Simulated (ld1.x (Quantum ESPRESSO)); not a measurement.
## Configuration tests for Mg (TM)

ld1.x (Quantum ESPRESSO) 7.5 input, shortened:

```
&input
   title='Mg', zed=12., rel=1, dft='BLYP', iswitch=3,
   config='[Ne] 3s2 3p0 3d-2'
 /
 &inputp
   pseudotype=2, tm=.true., lloc=1,
   nlcc=.true., new_core_ps=.true., rcore=0.55
 /
3
2S  1  0   2.00   0.00  0.62  0.62  0.0
3D  3  2  -2.00   0.50  1.00  1.00  0.0
2P  2  1   6.00   0.00  1.20  1.20  0.0
 &test
   configts(1)='2s2 2p6 3s2 3p0'
 /
```

Occupied shells without a wave of their own: 3s. They enter only through the test configuration that unscreens the potential, and ld1.x also counts them in the model core charge.

Energies are relative to the spin-unpolarised reference configuration 2s2 2p6 3s2 3p0; without spin polarisation the order of configurations can differ from experiment.

ld1.x takes every shell without a wave as core, so the model core holds the 3s electrons as well and exchange and correlation see them twice. This cancels in the reference configuration, but the file is broken for other ones, and its errors say nothing about a proper core correction.

| valence configuration | charge | ΔE all-electron (eV) | error AE − PS (meV) |
| --- | --- | --- | --- |
| 2s2 2p6 3s1 3p0 | +1 | 7.894 | +202 |
| 2s2 2p6 3s0 3p0 | +2 | 23.111 | +215 |
| 2s2 2p6 3s1.5 3p0 | +0.5 | 3.091 | +112 |
| 2s2 2p6 3s0 3p2 | 0 | 7.334 | +274 |
| 2s2 2p6 3s1 3p1 | 0 | 3.531 | +146 |
| 2s1 2p6 3s2 3p0 | +1 | 91.242 | -429 |
| 2s2 2p5 3s2 3p0 | +1 | 58.497 | +0.8 |

ld1.x printed “convergence not achieved” for 7 of the counted tests; their residual had stalled under 1e-8, short of the target of 1e-14.

Run time: the calculation behind this took 7.7 s of wall time on one thread (processor not recorded).
